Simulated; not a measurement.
Rg, configuration [Rn] 5f14 6d10 7s1 (a chosen configuration; the ground configuration is not known). All-electron calculation, Dirac Kohn-Sham, BLYP, spin-unpolarised, spherical densities, finite nucleus; Fermi nuclear charge, rms radius 6.05 fm (estimated from 0.836 A^(1/3) + 0.57 fm). Program: a radial shooting solver on a logarithmic mesh with Libxc functionals.

Radial electron density D(r) = 4 pi r^2 rho(r):

```
   r/bohr * D(r) (the largest magnitude, 228, reaches the edge; | marks zero)
0.0004509 |      *
 0.000616 |         *
0.0008416 |             *
  0.00115 |                  *
 0.001571 |                         *
 0.002146 |                                *
 0.002932 |                                       *
 0.004005 |                                             *
 0.005471 |                                               *
 0.007475 |                                              *
  0.01021 |                                          *
  0.01406 |                                       *
  0.01921 |                                            *
  0.02625 |                                                   *
  0.03586 |                                                    *
  0.04899 |                                             *
  0.06692 |                                               *
  0.09143 |                                                      *
   0.1249 |                                           *
   0.1706 |                                      *
   0.2331 |                                         *
   0.3185 |                        *
   0.4351 |                *
   0.5944 |               *
    0.812 |        *
    1.109 |    *
    1.516 |  *
     2.07 |*
    2.829 *
    3.864 *
    5.279 *
    7.212 *
```

D(r) has 5 maxima, at r = 0.00574, 0.0313, 0.0900, 0.213, 0.494 bohr, and minima at 0.0136, 0.0548, 0.156, 0.421 bohr, inside which lie 2.24, 10.54, 30.38, 63.57 electrons.

Time and hardware: the calculation behind this took 0.33 s (wall time) on one thread (processor not recorded).
